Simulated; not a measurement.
Values are calculated unless marked as measured or tabulated.
All-electron atom: the radon ion Rn5+ in [Hg] 6p1 (the NIST ground configuration). Code: a radial shooting solver on a logarithmic mesh with Libxc functionals. Model: Dirac Kohn-Sham, relativistic LDA (MacDonald-Vosko exchange, VWN5 correlation), spin-unpolarised, spherical densities, finite nucleus; open shells fill j = l - 1/2 first; Fermi nuclear charge, rms radius 5.6915 fm.

Unscreened Slater integrals over Kohn-Sham orbitals (eV). Large and small components are both included. Empty in this configuration: 6p3/2.

| integral | value |
|---|---|
| F0(6p1/2,6p1/2) | 12.868 |
| F0(6p1/2,6s1/2) | 13.481 |
| G1(6p1/2,6s1/2) | 9.2799 |
| F0(6p1/2,5d5/2) | 15.293 |
| G3(6p1/2,5d5/2) | 2.1533 |
| F0(6p1/2,5d3/2) | 15.373 |
| G1(6p1/2,5d3/2) | 2.2577 |
| F0(6p1/2,6p3/2) | 12.286 |
| G2(6p1/2,6p3/2) | 6.5601 |
| F0(6s1/2,6s1/2) | 14.232 |
| F0(6s1/2,5d5/2) | 16.577 |
| G2(6s1/2,5d5/2) | 3.3562 |
| F0(6s1/2,5d3/2) | 16.679 |
| G2(6s1/2,5d3/2) | 3.0657 |
| F0(6s1/2,6p3/2) | 12.783 |
| G1(6s1/2,6p3/2) | 7.8836 |
| F0(5d5/2,5d5/2) | 22.749 |
| F2(5d5/2,5d5/2) | 12.040 |
| F4(5d5/2,5d5/2) | 8.1385 |
| F0(5d5/2,5d3/2) | 23.086 |
| F2(5d5/2,5d3/2) | 12.203 |
| G2(5d5/2,5d3/2) | 12.177 |
| G4(5d5/2,5d3/2) | 8.2341 |
| F0(5d5/2,6p3/2) | 14.225 |
| F2(5d5/2,6p3/2) | 4.9466 |
| G1(5d5/2,6p3/2) | 1.6393 |
| G3(5d5/2,6p3/2) | 1.5392 |
| F0(5d3/2,5d3/2) | 23.443 |
| F2(5d3/2,5d3/2) | 12.398 |
| F0(5d3/2,6p3/2) | 14.291 |
| F2(5d3/2,6p3/2) | 4.8182 |
| G1(5d3/2,6p3/2) | 1.4866 |
| G3(5d3/2,6p3/2) | 1.4305 |
| F0(6p3/2,6p3/2) | 11.806 |
| F2(6p3/2,6p3/2) | 6.5402 |

Cost: the run behind this needed 0.18 s (wall time) on one thread (processor not recorded).
